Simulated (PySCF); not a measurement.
An unknown gives this computed stick spectrum. Theory: PySCF, TDDFT B3LYP/def2-SVPD, vertical, gas phase, core orbitals frozen in the response. Geometries: PBE0-D3(BJ)/def2-SVP, one conformer each. Relativistic effects are left out although some hold elements past zinc.

| state | E (eV) | f | main configurations (H = HOMO, L = LUMO) |
| --- | --- | --- | --- |
| S1 | 5.29 | 0.0000 | H→L+1 (73%), H→L (24%) |
| S2 | 5.96 | 0.155 | H→L (66%), H→L+1 (18%), H→L+2 (11%) |
| S3 | 6.31 | 0.065 | H→L+2 (84%) |
| S4 | 6.46 | 0.0022 | H-1→L+1 (67%), H-1→L (31%) |
| S5 | 6.47 | 0.0019 | H-1→L (64%), H-1→L+1 (30%) |
| S6 | 6.78 | 0.0067 | H→L+3 (97%) |

Orbital energies (eV): HOMO-3 -8.90, HOMO-2 -8.61, HOMO-1 -7.76, HOMO -6.60, LUMO -0.22, LUMO+1 -0.15, LUMO+2 0.52.

Question: Which structure fits? All have the formula C6H9Br.
A. `Br[C@@H]1C[C@H]2C[C@@H]1C2`
B. `C[C@@]1(Br)C[C@H]2C[C@H]21`
C. `BrC1=CCCCC1`

Answer: C. Its S1, at 5.29 eV, is the lowest among the candidates; the nearest of the others has S1 at 5.70 eV. S1 is HOMO→LUMO+1 (73%), HOMO→LUMO (24%). Löwdin shares by element: HOMO carbon 56% or more, bromine 32%; LUMO carbon 52% or more, bromine 17% (atoms not listed hold the other 31%). At the same level the other candidates give, for their lowest levels:
- `C[C@@]1(Br)C[C@H]2C[C@H]21`: 5.70 eV (f 0.001); 5.80 eV (f 0.002); 6.29 eV (f 0.003); 7.02 eV (f 0.047); 7.04 eV (f 0.109); HOMO -7.35, LUMO -0.49 eV
- `Br[C@@H]1C[C@H]2C[C@@H]1C2`: 6.00 eV (f 0.002); 6.07 eV (f 0.001); 7.04 eV (f 0.031); 7.12 eV (f 0.027); 7.49 eV (f 0.009); HOMO -7.42, LUMO -0.25 eV

Run times: 3 timed runs behind this (TDDFT B3LYP/def2-SVPD; inputs of 16 atoms) took 62 s to 2 min of wall time each, on one thread of Intel Xeon Platinum 8259CL (where recorded). Some hosts were shared with other jobs, which can slow a run.
